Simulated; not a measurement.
Consider the redistribution: `[F][Zn][BH][SiH3]` + `C[NH][GaH2]` → `[F][Zn][GaH2]` + `CNB[SiH3]`.

Program: an electronic-structure code. Geometries: PBE0-D4/def2-TZVP. ΔE: electronic, gas phase. CCSD(T)/CBS adds triple-zeta CCSD(T) − MP2 to the extrapolated MP2 energy (def2 sets, frozen cores). Functionals use def2-TZVPP. B3LYP here is the variant with VWN-RPA as its local correlation; programs differ in this. HSE06 is defined as in plane-wave codes. For Ga outer-core shells are correlated without core-valence functions, which leaves a few kJ/mol of doubt a bond. Scalar relativity is left out up to krypton. Each species was taken in one conformer, which may not be the lowest.

| level | ΔE (kcal/mol) | difference from CCSD(T)/CBS |
| --- | --- | --- |
| LDA (SPW92) | -40.5 | -2.3 |
| PBE-D4 | -39.7 | -1.5 |
| revPBE-D4 | -39.0 | -0.8 |
| BLYP-D4 | -39.2 | -1.0 |
| r2SCAN-D4 | -38.6 | -0.4 |
| B97M-V | -38.2 | 0.0 |
| PBE0-D4 | -40.6 | -2.4 |
| B3LYP-D4 | -40.2 | -2.0 |
| r2SCANh-D4 | -39.2 | -1.0 |
| r2SCAN0-D4 | -40.0 | -1.8 |
| HSE06-D4 | -40.6 | -2.4 |
| BHLYP-D4 | -40.9 | -2.7 |
| CAM-B3LYP-D4 | -40.0 | -1.8 |
| ωB97X-V | -38.5 | -0.3 |
| ωB97M-V | -40.1 | -1.9 |
| B2PLYP | -39.3 | -1.1 |
| PBE-QIDH | -39.4 | -1.2 |
| PBE | -40.0 | -1.8 |
| revPBE | -39.5 | -1.3 |
| BLYP | -39.9 | -1.7 |
| r2SCAN | -38.6 | -0.4 |
| PBE0 | -40.8 | -2.6 |
| B3LYP | -40.8 | -2.6 |
| r2SCANh | -39.2 | -1.0 |
| r2SCAN0 | -40.1 | -1.9 |
| HSE06 | -40.9 | -2.7 |
| BHLYP | -41.5 | -3.3 |
| CAM-B3LYP | -40.3 | -2.1 |
| CCSD/def2-SVP | -41.0 | -2.8 |
| HF/def2-TZVPP | -40.8 | -2.6 |
| MP2/def2-TZVPP | -37.1 | 1.1 |
| SCS-MP2/def2-TZVPP | -37.3 | 0.9 |
| CCSD/def2-TZVPP | -37.8 | 0.4 |
| CCSD(T)/def2-TZVPP | -37.5 | 0.7 |
| HF/def2-QZVPP | -40.9 | -2.7 |
| MP2/def2-QZVPP | -37.5 | 0.7 |
| SCS-MP2/def2-QZVPP | -37.6 | 0.6 |
| HF/CBS(def2) | -40.9 | -2.7 |
| MP2/CBS(def2) | -37.8 | 0.4 |
| CCSD/CBS(def2) | -38.4 | -0.2 |
| CCSD(T)/CBS | -38.2 | 0 |

Question: What do rigid-rotor, harmonic-oscillator terms from PBE0-D4/def2-TZVP frequencies (298.15 K, 1 bar) make of the CCSD(T)/CBS value? (Best estimate.)

Answer: Computed: ΔZPE = +1.6 kcal/mol, ΔH = -36.6 kcal/mol, ΔS = -14 J/(mol·K), ΔG = -35.7 kcal/mol.

Largest T1 diagnostic among the species: 0.016.

From r2SCAN to r2SCAN0 (25 % exact exchange), in def2-TZVPP and without D4, ΔE moves by −1.5 kcal/mol. At CCSD(T), def2-SVP lies −2.8 kcal/mol from the extrapolated value and def2-TZVPP +0.7 kcal/mol.

Wall-clock times of runs on species here (5 to 12 atoms): revPBE-D4/def2-TZVPP single point (4 runs), 1.3 to 3 s each; PBE0-D4/def2-TZVPP single point (4 runs), 1.9 to 4.3 s each; r2SCAN-D4/def2-TZVPP single point (4 runs), 3 to 7 s each; r2SCAN0-D4/def2-TZVPP single point (4 runs), 3.2 to 7.5 s each; PBE0-D4/def2-TZVP relaxation (4 runs), 15 to 39 s each; CCSD(T)/def2-TZVPP single point (2 runs), 46 s to 9.9 min each. They ran on 2 to 4 threads of various Arm Neoverse processors. The hosts were shared with other jobs. The program was a development build.
